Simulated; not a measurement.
Compare A (`C=CB(N)CF`) with its isomer B (`NCB/C=C/F`).

Calculated with an electronic-structure code (gas phase, PBE0-D4/def2-TZVP geometries, no zero-point term in ΔE). CCSD(T)/CBS is the MP2 limit (def2-TZVPP, def2-QZVPP) plus CCSD(T) − MP2 in def2-TZVPP, frozen cores. Functionals use def2-TZVPP. B3LYP here is the variant with VWN-RPA as its local correlation; programs differ in this. Each species was taken in one conformer, which may not be the lowest.

Question: Which is lower in electronic energy at CCSD(T)/CBS, and by how much? (Best estimate.)

Answer: Computed: A, by 173.3 kJ/mol.

Question: Give E(B) − E(A) in kJ/mol with PBE0-D4, CCSD(T)/def2-TZVPP, B3LYP, B2PLYP, HF/def2-TZVPP, MP2/def2-TZVPP, ωB97M-V. (Best estimate.)

Answer: the program gave: PBE0-D4 162.9, CCSD(T)/def2-TZVPP 171.1, B3LYP 166.4, B2PLYP 169.2, HF/def2-TZVPP 168.6, MP2/def2-TZVPP 171.6, ωB97M-V 168.2. None reverses the order clearly.

Largest T1 diagnostic: 0.012.

The D4 term adds +3.4 kJ/mol with B3LYP and +1.9 kJ/mol with PBE0; it sums over pairs of atoms, weighted by their polarisabilities, and B3LYP, whose exchange is more repulsive, gets the larger term. From PBE to PBE0 (25 % exact exchange), in def2-TZVPP and without D4, E(B) − E(A) moves by +4.2 kJ/mol.

Wall times of runs on species here (13 atoms): PBE0-D4/def2-TZVPP single point (2 runs), 2.9 to 3.2 s each; wB97M-V/def2-TZVPP single point (2 runs), 12 to 13 s each; PBE0-D4/def2-TZVP relaxation (2 runs), 48 to 73 s each; CCSD(T)/def2-TZVPP single point (2 runs), 5.6 to 5.8 min each. They ran on 4 threads of Arm Neoverse V1 or Arm Neoverse V2. The hosts were shared, and the program was a development build.
